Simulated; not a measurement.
Ce2+, configuration [Xe] 4f2. Calculated with a radial shooting solver on a logarithmic mesh with Libxc functionals: scalar-relativistic Kohn-Sham, PBE, spin-polarised, spherical densities, finite nucleus; open shells are filled with parallel spins first (spin-orbit coupling, left out, can overturn this in heavy ions); Fermi nuclear charge, rms radius 4.8771 fm.

Normalised radial functions P(r) = r R(r), r in bohr:

r           5s up   4f up  4f down
0.003501   0.0897  0.0000   0.0000
0.004011   0.0981  0.0000   0.0000
0.004632   0.1072  0.0000   0.0000
0.005307   0.1157  0.0000   0.0000
0.006129   0.1245  0.0000   0.0000
0.007022   0.1321  0.0000   0.0000
0.008109   0.1390  0.0000   0.0000
0.009291   0.1437  0.0000   0.0000
0.01073    0.1462  0.0000   0.0000
0.01229    0.1453  0.0000   0.0000
0.0142     0.1399  0.0000   0.0000
0.01627    0.1297  0.0001   0.0001
0.01878    0.1124  0.0001   0.0001
0.02152    0.0891  0.0002   0.0002
0.02485    0.0567  0.0004   0.0004
0.02848    0.0188  0.0006   0.0006
0.03289   -0.0281  0.0011   0.0010
0.03768   -0.0769  0.0017   0.0017
0.04351   -0.1297  0.0028   0.0027
0.04985   -0.1760  0.0044   0.0043
0.05757   -0.2145  0.0071   0.0070
0.06596   -0.2339  0.0109   0.0108
0.07617   -0.2289  0.0171   0.0169
0.08727   -0.1944  0.0259   0.0255
0.1008    -0.1241  0.0393   0.0388
0.1155    -0.0288  0.0574   0.0567
0.1334     0.0915  0.0840   0.0829
0.1528     0.2058  0.1180   0.1165
0.1764     0.3020  0.1653   0.1632
0.2022     0.3443  0.2221   0.2193
0.2335     0.3157  0.2956   0.2919
0.2675     0.2115  0.3771   0.3724
0.3089     0.0313  0.4738   0.4677
0.3539    -0.1730  0.5704   0.5629
0.4087    -0.3729  0.6721   0.6631
0.4683    -0.4926  0.7602   0.7499
0.5408    -0.4991  0.8360   0.8246
0.6196    -0.3735  0.8833   0.8713
0.7155    -0.1188  0.9031   0.8908
0.8198     0.1892  0.8923   0.8804
0.9467     0.5177  0.8530   0.8422
1.085      0.7683  0.7949   0.7861
1.253      0.9244  0.7181   0.7125
1.435      0.9530  0.6366   0.6352
1.657      0.8703  0.5454   0.5488
1.899      0.7187  0.4588   0.4663
2.193      0.5261  0.3703   0.3814
2.512      0.3528  0.2931   0.3065
2.902      0.2057  0.2207   0.2356
3.324      0.1099  0.1627   0.1776
3.839      0.0493  0.1123   0.1256
4.399      0.0200  0.0745   0.0854
5.08       0.0064  0.0447   0.0526
5.82       0.0018  0.0252   0.0306

5s up: eigenvalue -50.433 eV, 4 radial nodes at r = 0.0302, 0.120, 0.316, 0.756 bohr, <r> = 1.54 bohr, 90 % of the charge inside 2.21 bohr. 4f up: eigenvalue -13.425 eV, 0 radial nodes, <r> = 1.21 bohr, 90 % of the charge inside 2.15 bohr. 4f down (empty): eigenvalue -12.239 eV, 0 radial nodes, <r> = 1.25 bohr, 90 % of the charge inside 2.24 bohr.

Time and hardware: the calculation behind this took 0.32 s on one thread (processor not recorded).
